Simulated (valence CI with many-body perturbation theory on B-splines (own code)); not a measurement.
Values are calculated unless marked as measured or tabulated.
**Sensitivity of CI+MBPT for Mc XI**

Level of theory: configuration interaction combined with many-body perturbation theory (CI+MBPT): five valence electrons over a frozen Dirac-Fock core [Rn] 5f14, radial functions for each j: 6 s, 6 p, 5 d, 5 f, 1 g, with the one-electron correlation potential Σ1 (screened to all orders), the two-electron term Σ2, the three-electron term Σ3, Breit, model QED; selected single and double excitations, second order for the rest, scaled by the run's own slope (own B-spline code, finite nucleus).

No measured levels were compared; by estimate terms of the open shell hold to 2 to 4 % of their energy, and close levels can change places. Among the levels kept, up to 310 cm⁻¹ of a level comes from second order outside the variational space, and about a tenth of that is noise between levels of different J, which matters for small intervals. Only levels of the ground parity were solved; by the run's estimate the other parity begins above the list, which can be wrong where configurations are misplaced. The start configuration was taken from a lighter ion of the sequence.

The reference run has the lowest level (6d3/2^4 6d5/2) J=5/2 and an ionisation energy of 157.911 eV. Its largest variational space holds 10000 state functions.

Levels are named by their leading jj configuration (3d3/2^4 stands for four electrons in 3d with j = 3/2), which in mixed levels can hold well under half, so a name can repeat and another be missing. Letters in brackets count levels of one name in rising energy.

Changed runs:
A. Breit term on → off
B. correlating orbitals by l 3 3 3 3 1 → 4 4 0 0 0; highest l with Σ1, explicit Σ2 and valence Breit (higher l get mean screening factors) 3 → 1
C. size limit of the variational space 10000 → 3000; QED terms on → off
D. start configuration 6d5 → 6s5 (bad on purpose)

Excitation energies of the reference run in cm⁻¹, and shifts in cm⁻¹:

```csv
Level,Reference,A,B,C
(6d3/2^3 6d5/2^2) J=5/2 [a],36944,+569,-3676,-103
(6d3/2^3 6d5/2^2) J=7/2 [a],50237,+569,-3097,-114
(6d3/2^3 6d5/2^2) J=3/2 [a],51358,+555,-3797,-127
(6d3/2^3 6d5/2^2) J=11/2,54068,+601,-2844,-107
(6d3/2^3 6d5/2^2) J=9/2,57559,+598,-2948,-112
(6d3/2^3 6d5/2^2) J=5/2 [b],59276,+598,-3499,-138
(6d3/2^3 6d5/2^2) J=1/2,60972,+574,-4409,-167
(6d3/2^3 6d5/2^2) J=7/2 [b],65683,+575,-3118,-128
(6d3/2^3 6d5/2^2) J=3/2 [b],79657,+636,-4509,-170
(6d3/2^2 6d5/2^3) J=5/2 [a],87128,+1106,-7447,-227
(6d3/2^2 6d5/2^3) J=7/2 [a],95394,+1156,-7204,-246
(6d3/2^2 6d5/2^3) J=11/2,98489,+1186,-6683,-221
Ionisation energy (eV),157.911,+0.014,-1.961,-0.016
```

Run D: It gave no result: a shell was given more electrons than it holds. The program said: "a valence shell holds more than 4l+2 electrons".

Timing: 4 of the runs behind this needed 41 to 99 s of wall time each, on one thread of Intel Xeon 6975P-C (Granite Rapids). The hosts were shared, so the times are rough.
